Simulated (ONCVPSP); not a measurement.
**platinum: ONCV pseudisation with PBE, fully relativistic reference atom.**

The input file (ONCVPSP 4.0.1):

```
# ATOM AND REFERENCE CONFIGURATION
# atsym  z   nc   nv     iexc    psfile
  Pt 78.00   12    1        4      upf
#
#   n    l    f
    1    0    2.00
    2    0    2.00
    2    1    6.00
    3    0    2.00
    3    1    6.00
    3    2   10.00
    4    0    2.00
    4    1    6.00
    4    2   10.00
    4    3   14.00
    5    0    2.00
    5    1    6.00
    5    2    7.00
#
# PSEUDOPOTENTIAL AND OPTIMIZATION
# lmax
    2
#
#   l,   rc,      ep,       ncon, nbas, qcut
    0    2.35    0.40    4    7    2.50
    1    2.55    0.21    5    8    3.20
    2    2.35    0.00    3    8    7.60
#
# LOCAL POTENTIAL
# lloc, lpopt,  rc(5),   dvloc0
    4    5    1.70    0.00
#
# VANDERBILT-KLEINMAN-BYLANDER PROJECTORs
# l, nproj, debl
    0    1    2.10
    1    2    0.50
    2    1    1.60
#
# MODEL CORE CHARGE
# icmod, fcfact, rcfact
    0    0.00    0.00
#
# LOG DERIVATIVE ANALYSIS
# epsh1, epsh2, depsh
   -3.00    5.00    0.02
#
# OUTPUT GRID
# rlmax, drl
    6.00    0.01
#
# TEST CONFIGURATIONS
# ncnf
    4
# nvcnf
#   n    l    f
    2
    5    2    9.00
    6    0    1.00
#
    1
    5    2    9.00
#
    1
    5    2    8.00
#
    2
    5    2    9.00
    6    1    1.00
#
```

Command:

```bash
oncvpspr.x < Pt.dat > Pt.out
```

Output (shortened: citation, most of the input echo, consistency checks and plot data are left out):

```
ONCVPSP  (Optimized Norm-Conservinng Vanderbilt PSeudopotential)
relativistic version 4.0.1

#   n    l    f        energy (Ha)
    1    0    2.00    -2.8793196D+03
    2    0    2.00    -5.0649382D+02
    2    1    6.00    -4.2187480D+02    -4.8542309D+02
    3    0    2.00    -1.1995853D+02
    3    1    6.00    -9.6547948D+01    -1.1051787D+02
    3    2   10.00    -7.7851130D+01    -8.0861524D+01
    4    0    2.00    -2.6800822D+01
    4    1    6.00    -1.9470927D+01    -2.2797849D+01
    4    2   10.00    -1.2305203D+01    -1.2923800D+01
    4    3   14.00    -3.8157297D+00    -3.9427638D+00
    5    0    2.00    -5.0250514D+00
    5    1    6.00    -3.1844721D+00    -3.7430776D+00
    5    2    7.00    -1.3996625D+00    -1.4600550D+00

Reference configufation results
  iterations    22
  all-electron total energy (Ha)   -1.84445017D+04

Begin loop to  construct optimized pseudo wave functions
and semi-local pseudopoentials for all angular momenta

WARNING wellstate: moderately localized bound state found for n= 6 l=  0
WARNING scattering state with energy  0.05000000
WARNING will be used for the first projector

   Wellstate for l =  0  n =  8 kap= -1
     eigenvalue =   0.0500
     asymptotic potential =   0.5500
     half-point radius =  6.1160

Calculating optimized projector #   1

 for l=   0

    Fraction of norm inside rc  0.073214
    Optimizing pswf for qcut=   2.49 a_B^-1,  ecut=   3.10 Ha
    Residual kinetic energy error=  2.89D+00 Ha
 ERROR pspot:  first pseudo wave function has node,          program will stop
 ERROR pspot: try changing psp parameters for this l
```

The run stopped because the optimised pseudo-wave of the first projector has a node, so the radial equation cannot be inverted for a potential.

The run took about 0.97 s on one core of a shared server CPU.
